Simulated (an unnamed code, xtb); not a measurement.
One start relaxed at several levels (xtb for GFN2-xTB, else the unnamed code in def2-TZVP; the unnamed code runs restricted): CH9NSi2 (intended: SMILES [SiH3]CN[SiH3]), all coordinates scaled by 1.20.

```xyz
13

Si    -1.1228     1.8037    -1.5462
C      0.2074     0.2052    -0.7001
N     -0.3781    -0.2750     0.8828
Si     0.8244    -1.9010     1.6338
H     -0.5366     2.2688    -3.1439
H     -2.7704     1.1864    -1.6790
H     -1.1036     3.2093    -0.4795
H      1.4516     0.6842    -0.6227
H      0.1757    -0.8280    -1.5439
H     -0.2022     0.6851     1.6722
H      0.6746    -3.2936     0.5602
H      2.5145    -1.3998     1.7192
H      0.2654    -2.3454     3.2471
```
Charge 0, spin multiplicity 1.

Bonds are judged by distance (1.2 times the sum of covalent radii, 1.32 for bridging hydrogen, 1.5 where pieces are held stiffly; atoms across a flat four-ring of two O, N, S or halogen bridges, and doubly bridged s-block atoms, are not joined).

```csv
level,first stationary point,lowering from it (kcal/mol),final structure,point group,C–N bonds (Å),C–Si bonds (Å),N–Si bonds (Å),lowest mode (cm⁻¹),"rough cost (core-s, shared machine)"
GFN2-xTB,minimum,0.0,same bonds,C1,1.451,1.906,1.717,57,-
PBE,minimum,0.0,same bonds,C1,1.465,1.900,1.735,55,300
B3LYP (VWN5),minimum,0.0,same bonds,C1,1.465,[?],[?],55,600
```

**Question.** Estimate the withheld B3LYP (VWN5) entries.

**Answer.** 
- B3LYP (VWN5), C–Si bonds (Å): 1.894
- B3LYP (VWN5), N–Si bonds (Å): 1.725
